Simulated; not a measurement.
Results of a calculation; reference values are marked as such.
Task: The mean radii <r> (bohr) of the occupied orbitals of an atom or ion are listed with their occupations. Level of theory: Dirac Kohn-Sham, LB94 model potential, spin-unpolarised, spherical densities, finite nucleus; Fermi nuclear charge, rms radius of each element as measured or else 0.836 A^(1/3) + 0.57 fm (a radial shooting solver on a logarithmic mesh with Libxc functionals).

orbital  occ.      <r>
1s1/2       2  0.01552
2s1/2       2  0.06458
2p1/2       2  0.05279
2p3/2       4  0.06198
3s1/2       2   0.1673
3p1/2       2   0.1578
3p3/2       4   0.1740
3d3/2       4   0.1509
3d5/2       6   0.1558
4s1/2       2   0.3530
4p1/2       2   0.3503
4p3/2       4   0.3786
4d3/2       4   0.3705
4d5/2       6   0.3787
4f5/2       3   0.3524

Name the element and its charge. Open shells, if any, fill j = l - 1/2 first.

Result: Z = 84, polonium, charge +35: Po35+ in [Kr] 4d10 4f3. The 1s radius gives Z: for a bare nucleus <r> = (2 gamma + 1)/(2Z) with gamma = sqrt(1 - (Z/c)^2), 0.01536 bohr for Z = 84, and screening makes it slightly larger (0.01552 here). The occupations add up to 49, and the charge is Z minus that.

The calculation behind this took 0.09 s (wall time) on one thread (processor not recorded).
